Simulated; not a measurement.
The numbers below are computed, except where a source is named.
Md LXXII, configuration [Ar] 3d10 4s2 (the NIST ground configuration).

Code: a radial shooting solver on a logarithmic mesh with Libxc functionals. Model: scalar-relativistic Kohn-Sham, LDA (Slater exchange, VWN5 correlation), spin-polarised, spherical densities, finite nucleus; Fermi nuclear charge, rms radius 5.89 fm (estimated from 0.836 A^(1/3) + 0.57 fm).

Energy parts (eV):
part                       energy
total                  -839009.76
kinetic                1057063.42
electron-nucleus      -2005461.94
Hartree                 118931.38
exchange-correlation     -9542.62

Orbitals (lengths in bohr, moments of r in powers of bohr):
orbital	occ.	eigenvalue (eV)	<r^4>	<r^2>
1s	2	-150984.8	1.172e-07	0.0001989
2s	2	-33140.44	0.00001512	0.002921
2p	6	-27486.74	0.00001523	0.002757
3s	2	-11903.38	0.0004943	0.01817
3p	6	-10341.56	0.0006157	0.01999
3d	10	-9234.868	0.0004609	0.01651
4s	2	-5926.700	0.006604	0.06906

The highest occupied level is 4s at -5926.7 eV. For comparison, the ionisation energy in NIST's Atomic Spectra Database is 5930 eV (theoretical). In exact Kohn-Sham theory the highest level is minus the ionisation energy, but local and semilocal functionals leave it too shallow, through self-interaction and a potential that decays too fast; potentials with the right tail come closer.

Beside tabulated values, note that scalar-relativistic runs lack spin-orbit coupling.

Cost: the run behind this needed 0.16 s (wall time) on one thread (processor not recorded).
